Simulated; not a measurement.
The inner images of a band of CH6BFO (10 atoms, charge 0, multiplicity 1) are given out of order.

Theory: RKS PBE0-D4/6-31G* in the program.

Initial state:

```xyz
10
Properties=species:S:1:pos:R:3
B 0.075 -0.007 0.145
F 0.139 -0.663 1.357
C 1.395 -0.013 -0.734
H 1.531 -1.008 -1.177
H 1.351 0.700 -1.566
H 2.307 0.191 -0.153
H -1.007 -0.056 -0.392
O 0.010 1.678 0.735
H 0.881 1.842 1.129
H -0.608 1.632 1.483
```

Final state:

```xyz
10
Properties=species:S:1:pos:R:3
B 0.157 0.620 -0.290
F -0.652 -0.391 2.343
C 1.493 0.113 -0.925
H 1.581 -0.969 -0.759
H 1.476 0.244 -2.014
H 2.403 0.587 -0.537
H -0.920 0.240 -0.648
O 0.119 1.552 0.718
H 1.008 1.835 0.978
H -0.588 0.467 1.962
```

Task: Put them in order from the first end to the last, with their energies above the first end.
A.
```xyz
10
Properties=species:S:1:pos:R:3
B 0.088 0.617 -0.283
F -0.312 -0.446 2.212
C 1.446 0.077 -0.841
H 1.450 -1.019 -0.840
H 1.556 0.377 -1.892
H 2.334 0.422 -0.298
H -0.979 0.209 -0.643
O 0.018 1.648 0.625
H 0.901 1.969 0.861
H -0.428 0.443 1.927
```
B.
```xyz
10
Properties=species:S:1:pos:R:3
B -0.006 0.129 0.074
F -0.033 -0.568 1.324
C 1.376 0.022 -0.696
H 1.506 -1.028 -0.986
H 1.426 0.610 -1.620
H 2.249 0.279 -0.077
H -1.046 0.063 -0.526
O -0.085 1.640 0.853
H 0.788 2.062 0.805
H -0.098 1.087 1.677
```
C.
```xyz
10
Properties=species:S:1:pos:R:3
B 0.026 0.559 -0.198
F -0.082 -0.468 1.891
C 1.396 0.047 -0.752
H 1.400 -1.032 -0.936
H 1.571 0.533 -1.723
H 2.251 0.286 -0.107
H -1.038 0.133 -0.539
O -0.049 1.700 0.592
H 0.830 2.072 0.753
H -0.231 0.467 1.846
```
D.
```xyz
10
Properties=species:S:1:pos:R:3
B 0.021 0.004 0.109
F 0.020 -0.679 1.312
C 1.388 0.000 -0.698
H 1.556 -1.003 -1.109
H 1.386 0.691 -1.550
H 2.266 0.222 -0.072
H -1.028 -0.028 -0.486
O -0.057 1.666 0.780
H 0.861 1.970 0.856
H -0.338 1.455 1.686
```
E.
```xyz
10
Properties=species:S:1:pos:R:3
B 0.004 0.339 0.004
F -0.030 -0.400 1.527
C 1.377 0.032 -0.700
H 1.468 -1.029 -0.958
H 1.447 0.589 -1.643
H 2.252 0.297 -0.091
H -1.046 0.052 -0.492
O -0.083 1.642 0.760
H 0.779 2.082 0.765
H -0.092 0.692 1.655
```

Result: D (+1.0 kJ/mol), B (+14.9 kJ/mol), E (+77.7 kJ/mol), C (+44.9 kJ/mol), A (+38.6 kJ/mol).

Run time: 2.7 min on 1 thread of Arm Neoverse V1, with other jobs on the host, peak memory 0.14 GiB.
